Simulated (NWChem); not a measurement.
# C₂H₅BFN; SMILES of its parts FB.CC#N

```xyz
10

B      0.7787    -1.5307    -0.0440
H      1.3949    -1.6283     1.0278
H      1.5275    -1.4981    -1.0321
F     -0.3332    -2.3611    -0.1679
C     -0.5953     2.4399     0.1124
C     -0.1320     1.0674     0.0584
N      0.2435    -0.0340     0.0149
H     -1.7027     2.4599     0.0675
H     -0.1943     3.0177    -0.7446
H     -0.2697     2.9208     1.0568
```
Atoms are numbered in this order, from 1.

Level: PBE-D3(BJ)/def2-SVP (NWChem), optimised geometry, unscaled harmonic frequencies. 

| frequency (cm⁻¹) | IR intensity (km/mol) |
|---|---|
| 22 | 0.0 |
| 91 | 0.7 |
| 142 | 0.0 |
| 318 | 0.9 |
| 375 | 0.7 |
| 444 | 0.6 |
| 566 | 2.8 |
| 854 | 22.9 |
| 967 | 3.8 |
| 975 | 3.4 |
| 991 | 6.8 |
| 991 | 10.8 |
| 1020 | 33.8 |
| 1082 | 54.9 |
| 1192 | 243.7 |
| 1330 | 2.4 |
| 1378 | 15.1 |
| 1382 | 14.9 |
| 2337 | 42.8 |
| 2373 | 80.0 |
| 2386 | 189.2 |
| 2982 | 0.0 |
| 3079 | 2.4 |
| 3083 | 4.7 |

```json
{
  "zero_point_energy": "43.4 kcal/mol",
  "thermal correction to the enthalpy at 298.15 K (with zero-point energy)": "48.1 kcal/mol",
  "heat capacity Cv": "20.8 cal/(mol K)",
  "entropy at 298.15 K and 1 atm (symmetry number 1)": "81.8 cal/(mol K)",
  "dipole_moment": "7.85 D"
}
```

Rigid rotor and harmonic oscillator; modes under 100 cm⁻¹ make the entropy uncertain.
